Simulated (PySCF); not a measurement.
C₃H₅N₂, SMILES c1cc[nH][nH+]1, charge +1.

Geometry optimised at TPSSh-D3(BJ)/def2-SVP. The isomer is the one that the SMILES or the coordinates give; other isomers of the formula were not compared.

Two levels are set side by side: TDDFT-PBE/def2-SVPD (PySCF) and TDDFT-M06-2X/def2-SVPD (PySCF). Vertical, same geometry. The lowest singlet is HOMO→LUMO 90 % with PBE and HOMO→LUMO 95 % with the other functional; states are paired by order. Differences are taken from unrounded values.

```
quantity                               TDDFT-M06-2X  TDDFT-PBE  TDDFT-PBE minus TDDFT-M06-2X
-------------------------------------  ------------  ---------  ----------------------------
lowest singlet excitation (eV)                 6.47       6.21                         -0.26
lowest triplet excitation (TDA) (eV)           4.82       4.60                         -0.23
first bright state (f over 0.05) (eV)          6.47       6.21                         -0.26
its oscillator strength                        0.15       0.10                         -0.05
```

Functionals without exact exchange tend to place singlet excitations lower, as here. Differences between two approximate levels are no errors against the true value.

Rough cost on one machine, each run with all the roots and properties that it gave: TDDFT-M06-2X against TDDFT-PBE about 10 times.
